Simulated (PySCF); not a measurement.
C₃H₄F₂Si, SMILES C#CC(F)(F)[SiH3]. Heavy atoms are numbered as in [CH:1]#[C:2][C:3]([F:4])([F:5])[SiH3:6]. Hydrogens are named by the atom that carries them.

The structure is a stationary point at PBE0-D3(BJ)/def2-SVP. The structure was generated by enumeration, and PubChem lists no compound with its InChIKey, so it may never have been made.

Level of theory: PBE/def2-TZVP (PySCF).

ESP charges are fitted to the potential on shells at 1.4 to 2.0 van der Waals radii. Atomic charges (e), one atom of each kind:

```csv
atom,ESP fit,meta-Löwdin
C1 (CH),-0.42,-0.16
C2,0.07,(withheld)
C3,0.25,(withheld)
F4,-0.15,-0.27
Si6 (SiH3),0.08,0.42
H on C1,0.32,0.18
H on Si6,-0.01,(withheld)
```

Complete the blanks. (The exact figures need the calculation; the answer reports its results.)


- C2, meta-Löwdin: -0.06
- C3, meta-Löwdin: 0.33
- H on Si6, meta-Löwdin: -0.06

Computed Mayer and Wiberg (Löwdin basis) orders of the bonds:
```json
[
 {"bond": "C1–C2", "Mayer": "2.71", "Wiberg": "2.92"},
 {"bond": "C2–C3", "Mayer": "1.08", "Wiberg": "1.25"},
 {"bond": "C3–F4", "Mayer": "1.14", "Wiberg": "1.69"},
 {"bond": "C3–F5", "Mayer": "1.14", "Wiberg": "1.69"},
 {"bond": "C3–Si6", "Mayer": "0.99", "Wiberg": "0.99"}
]
```
